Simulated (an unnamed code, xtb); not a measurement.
Relative energy of two isomers of C2H5BF−

Structure I: `C=C[BH2-]F`, a singlet. Structure II: `C/C=[BH-]\F`, a singlet. Both are isolated ions in the gas phase, relaxed with B3LYP-D3(BJ)/def2-SVPD; the shapes shown needn't be the lowest conformers.

I (Å):

```xyz
9

C    -1.0223    0.5704    1.9446
C    -1.6831   -0.2905    1.1497
B    -1.5088   -0.5172   -0.4402
F    -2.8357   -0.6403   -1.0718
H    -1.1676    0.6190    3.0321
H    -0.2878    1.2694    1.5256
H    -2.4098   -0.9455    1.6636
H    -0.8815    0.4262   -0.9607
H    -0.8828   -1.5862   -0.6234
```

II (Å):

```xyz
9

C    -0.5436   -0.8634    0.4063
C    -1.1524    0.4859    0.0980
B    -2.0999    0.7825   -0.9615
F    -2.5826   -0.2069   -1.8680
H     0.5672   -0.8858    0.3304
H    -0.9179   -1.6282   -0.2954
H    -0.7722   -1.2388    1.4296
H    -0.8262    1.3033    0.7584
H    -2.5822    1.8875   -1.1941
```

Runs give these differences E(II) − E(I): GFN2-xTB +43.26 kJ/mol; HF/STO-3G +24.91 kJ/mol (at GFN2-xTB geometries); r2SCAN-D4/def2-SVPD −1.55 kJ/mol (at GFN2-xTB geometries).

Estimate which is lower in electronic energy at CCSD(T)/def2-SVPD + ΔMP2/def2-TZVPPD, and by roughly how much.

Too close to call at this level: CCSD(T)/def2-SVPD + ΔMP2/def2-TZVPPD gives E(II) − E(I) = +1.45 kJ/mol.

Level by level:

```tsv
level	geometry	E(II) − E(I) (kJ/mol)	departure from the last row (kJ/mol)	job, with rough time for the two
GFN2-xTB	GFN2-xTB	+43.26	+41.81	optimisation
HF/STO-3G	GFN2-xTB	+24.91	+23.45	single point, 0.16 s
r2SCAN-D4/def2-SVPD	GFN2-xTB	−1.55	−3.00	single point, 3 s
B3LYP-D3(BJ)/def2-SVPD	B3LYP-D3(BJ)/def2-SVPD	+3.52	+2.06	optimisation, 53 s
HF/def2-SVPD	B3LYP-D3(BJ)/def2-SVPD	+7.85	+6.40	part of the CCSD(T) run
MP2/def2-SVPD	B3LYP-D3(BJ)/def2-SVPD	−2.31	−3.76	part of the CCSD(T) run
CCSD(T)/def2-SVPD	B3LYP-D3(BJ)/def2-SVPD	+5.20	+3.74	single point
CCSD(T)/def2-SVPD + ΔMP2/def2-TZVPPD	B3LYP-D3(BJ)/def2-SVPD	+1.45		single point, 29 s
```

As drawn, II has 1 C–C, 1 C=B, 1 C–H in place of 1 C=C, 1 C–B, 1 B–H.

The largest departure from CCSD(T)/def2-SVPD + ΔMP2/def2-TZVPPD is that of GFN2-xTB, 41.81 kJ/mol. The last row adds to CCSD(T) the change of the MP2 difference between the two basis sets, here −3.74 kJ/mol.

With harmonic frequencies from B3LYP-D3(BJ)/def2-SVPD (ideal gas, rigid rotor, one conformer each, 298.15 K, 1 atm): on the last row, ΔE + ΔZPE = +6.49, ΔH = +6.66, ΔG = +6.50 kJ/mol.

The correlated steps freeze 4 core orbitals. Mirror images aren't counted in ΔG. Codes used: unnamed code, xtb 6.7.1; the last row on 2 threads of Arm Neoverse V2 on a shared host.
